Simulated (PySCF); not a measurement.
Al₂F₆, neutral, multiplicity 1.

```xyz
8

Al     0.0000     0.0000     1.3896
Al     0.0000     0.0000    -1.3896
F     -1.1726     0.0000     0.0000
F      0.0000    -1.4555     2.1580
F      0.0000     1.4555     2.1580
F      1.1726     0.0000     0.0000
F      0.0000    -1.4555    -2.1580
F      0.0000     1.4555    -2.1580
```

Geometry optimised at B3LYP-D3(BJ)/def2-SVP. The isomer is the one that the SMILES or the coordinates give; other isomers of the formula were not compared.

Computed with PBE/pcSseg-1 in PySCF. Non-relativistic, no solvent.

Computed absolute GIAO shielding of each atom: isotropic value and principal components (ppm):
| atom | σ(iso) | σ11 | σ22 | σ33 | span |
|---|---|---|---|---|---|
| Al1 | 511.1 | 443.8 | 491.3 | 598.0 | 154.2 |
| Al2 | 511.1 | 443.8 | 491.3 | 598.0 | 154.2 |
| F3 | 357.5 | 322.7 | 348.4 | 401.4 | 78.7 |
| F4 | 374.9 | 320.7 | 340.9 | 463.1 | 142.4 |
| F5 | 374.9 | 320.7 | 340.9 | 463.1 | 142.4 |
| F6 | 357.5 | 322.7 | 348.4 | 401.4 | 78.7 |
| F7 | 374.9 | 320.7 | 340.9 | 463.1 | 142.4 |
| F8 | 374.9 | 320.7 | 340.9 | 463.1 | 142.4 |
